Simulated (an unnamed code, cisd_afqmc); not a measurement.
System: SnNH₂F, charge 0, singlet. SnNH2F (SMILES [NH2][Sn][F]).
B3LYP-D3(BJ)/def2-TZVP minimum from the unnamed code:
```xyz
5

Sn    -0.1368     0.0298     0.3519
F      0.8640     1.3010    -0.7689
N     -0.1081    -1.3822    -1.0933
H      0.3369    -1.2221    -1.9869
H     -0.5145    -2.3042    -1.0344
```

Total energies in def2-SVP, 18 correlated electrons, 11 frozen orbitals. Radicals and triplets start from unrestricted determinants; spin-orbit coupling is neglected. Correlated methods leave the cores frozen (noble-gas shells, and filled d and f shells in the p block). Past Kr the def2 sets carry scalar-relativistic core potentials. AFQMC is phaseless with a CISD trial state; ± is one standard error, without the phaseless bias. Outlying blocks are dropped, and bars are widened where a walk drifts. Over all cases where full CI ran beside it in this data, AFQMC minus full CI had a median of +0.1 mEh and passed +0.4 mEh in a tenth of the cases. Spin-orbit terms, left out, reach several kcal/mol for Br and I, and more for heavier atoms.

The bar of a AFQMC/CISD walk is widened from 0.40 to 0.96 mEh, since its halves differ by 1.92 mEh.

| method | program | energy (Eh) | minus CCSDT(Q) (mEh) |
|---|---|---|---|
| HF | unnamed code | -368.32076 | 462.76 |
| MP2 | unnamed code | -368.75234 | 31.18 |
| CCSD | unnamed code | -368.77063 | 12.89 |
| CCSD(T) | unnamed code | -368.78135 | 2.18 |
| CCSDT(Q) | unnamed code | -368.78352 | 0.00 |
| AFQMC/CISD | cisd_afqmc | -368.7836 ± 0.0010 | -0.1 ± 1.0 |

Rough core times of the unnamed code's runs on a shared machine: CCSD(T) under 20 s, CCSDT(Q) 90 s.
